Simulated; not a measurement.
The gradient vanishes at this geometry of ReO2Cl3 (point group Cs).

```xyz
6

Re    -0.1651    -0.1651    -0.0251
Cl    -0.1379    -0.1379     2.1901
Cl     2.1094    -0.0082    -0.6344
Cl    -0.0082     2.1094    -0.6344
O     -1.8141     0.0158    -0.4480
O      0.0158    -1.8141    -0.4480
```
Charge 0, spin multiplicity 1.

Question: Minimum or saddle, according to PBE-D3(BJ)/def2-TZVP with def2 ECPs, restricted?

Answer: First-order saddle, 98i cm⁻¹. Modes (cm⁻¹): 98i, 133, 178, 216, 227, 266 (the lowest ones). The lowest imaginary mode moves mainly O6, O5, Cl4, Cl3, Cl2. Stepping along it and relaxing lowers the energy by 14.3 kcal/mol: the bonds are kept, in a shape that is distorted trigonal bipyramidal, trans Cl/Cl (that point against this one: Cl–Re 2.31/2.32 against 2.22/2.36 Å; sorted bond angles differing by up to 61°), and the point group is then C2v (minimum). The finite-difference Hessian keeps the D3 coordination weights fixed. Spin–orbit coupling is left out, which matters for heavy atoms.
